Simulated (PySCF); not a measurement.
**How methods differ on the ionisation energy of Po**

Po [Xe] 4f14 5d10 6s2 6p4 (3P) → Po⁺ [Xe] 4f14 5d10 6s2 6p3 (4S), as a difference of total energies. Calculation: PySCF 2.14, in aug-cc-pVTZ-PP with one added diffuse shell each of d, f type with ECP60MDF (6s5p5d3f, 67 functions); a scalar-relativistic core potential. Correlated levels: valence: 5s2 5p6 5d10 frozen. The calculations carry no spin-orbit coupling.

```json
{"method": "UHF", "ionisation energy (eV)": "7.266", "difference from reference (eV)": "-1.152"}
{"method": "MP2 (valence)", "ionisation energy (eV)": "7.900", "difference from reference (eV)": "-0.518"}
{"method": "SCS-MP2 (valence)", "ionisation energy (eV)": "7.956", "difference from reference (eV)": "-0.462"}
{"method": "CCSD (valence)", "ionisation energy (eV)": "8.019", "difference from reference (eV)": "-0.399"}
{"method": "CCSD(T) (valence)", "ionisation energy (eV)": "8.050", "difference from reference (eV)": "-0.368"}
```

Reference: 8.418 eV (measured; NIST Atomic Spectra Database, ionization energies).

Spin-orbit coupling is strong in these open shells (close to jj coupling). The scalar numbers leave it out and a first-order estimate fails, so it can dominate the gap to the real levels.

Errors of the correlated levels include the incompleteness of this basis and the frozen core.
